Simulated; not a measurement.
The numbers below are computed, except where a source is named.
Question: Isoelectronic series with 7 electrons, all held in the configuration [He] 2s2 2p3, which need not be the ground one along the series. Level of theory: Dirac Kohn-Sham, PBEsol, spin-unpolarised, spherical densities, point nucleus; open shells are shared between the two j in proportion to 2j + 1 (a radial shooting solver on a logarithmic mesh with Libxc functionals). Total energies (hartree) and orbital eigenvalues (hartree):

ion,E (hartree),2p3/2,2p1/2,2s1/2,1s1/2
Cf91+,-17674.4685,-1113.600,-1320.135,-1340.640,-5411.605
Fm93+,-18570.0351,-1163.357,-1392.515,-1414.027,-5689.737
No95+,-19503.8122,-1214.297,-1468.408,-1491.000,-5980.018
Rf97+,-20478.5100,-1266.429,-1548.090,-1571.847,-6283.324
Sg99+,-21497.2508,-1319.759,-1631.877,-1656.896,-6600.660
Ds103+,-23682.0014,-1430.051,-1813.310,-1841.205,-7282.300
Cn105+,-24857.3169,-1487.028,-1911.904,-1941.453,-7649.596
Fl107+,-26095.6764,-1545.235,-2016.538,-2047.923,-8037.030
Lv109+,-27404.4797,-1604.680,-2127.965,-2161.403,-8446.975

Estimate the row of Hs101+.

Answer: E (hartree) -22563.6625; 2p3/2 -1374.298; 2p1/2 -1720.139; 2s1/2 -1746.531; 1s1/2 -6933.195.

Cost: 10 timed runs behind this needed 0.05 to 0.06 s of wall time each (median 0.06 s), on one thread (processor not recorded).
